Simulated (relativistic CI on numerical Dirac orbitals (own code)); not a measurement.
Method of calculation: Dirac-Coulomb-Breit CI, orbitals from a KLI potential per configuration, QED by a radiative potential, unscaled Slater integrals (own radial code, finite nucleus).

The strongest absorption lines from the ground level of an ion, among the configurations computed and to levels below about 44800 eV (vacuum wavelength in nm, gf): 0.03482 (0.69), 0.03483 (1.1), 0.03483 (1.5), 0.03920 (0.71), 0.05176 (3.9), 0.05181 (1.3), 0.09386 (0.81), 0.09509 (0.8).

Question: Which ion is it?
A. Fl104+
B. Fl108+
C. Db97+
D. Fl106+

Answer: D. Fl106+ has 8 electrons and the ground level 2s²2p⁴ ³P2; the strongest line goes to 2s²2p³3d ³D°3. The pattern of lines fixes the number of electrons, and along that sequence the line energies rise steadily with the charge (about as its square where n changes within one kind of shell, about linearly where n is kept but much faster in heavy ions where fine structure, which grows about as Z⁴, sets the gap, and irregularly where shells cross), which fixes Z. Configurations outside the model, such as inner-shell arrays, can give stronger lines. At this charge energies of transitions that change n are usually good to better than 1 %, and those within a shell (Δn = 0) to a few per cent.

LS names give the leading component of a level, which can be under half, so a name can repeat, a term be missing and a line seem to break the LS rules.

Cost: the run behind this took 1.1 s of wall time on one thread (processor not recorded).
